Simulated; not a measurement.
Removal energies from the moscovium ion Mc12+, [Rn] 5f14 6d3, by Delta-SCF beside the eigenvalue of the level emptied. Calculated with a radial shooting solver on a logarithmic mesh with Libxc functionals: scalar-relativistic Kohn-Sham, BLYP, spin-polarised, spherical densities, finite nucleus; Fermi nuclear charge, rms radius of each element as measured or else 0.836 A^(1/3) + 0.57 fm. Open shells are filled with parallel spins first.

| removed from | final configuration | Delta-SCF (eV) | -eigenvalue (eV) |
|---|---|---|---|
| 6d | [Rn] 5f14 6d2 | 198.69 | 189.88 |
| 6p | [Hg] 5f14 6p5 6d3 | 271.59 | 261.53 |
| 5f | [Rn] 5f13 6d3 | 311.41 | 296.84 |
| 6s | [Xe] 4f14 5d10 5f14 6s1 6p6 6d3 | 369.73 | 358.06 |

Timing: 5 timed runs behind this needed 0.44 to 0.45 s of wall time each (median 0.45 s), on one thread (processor not recorded).
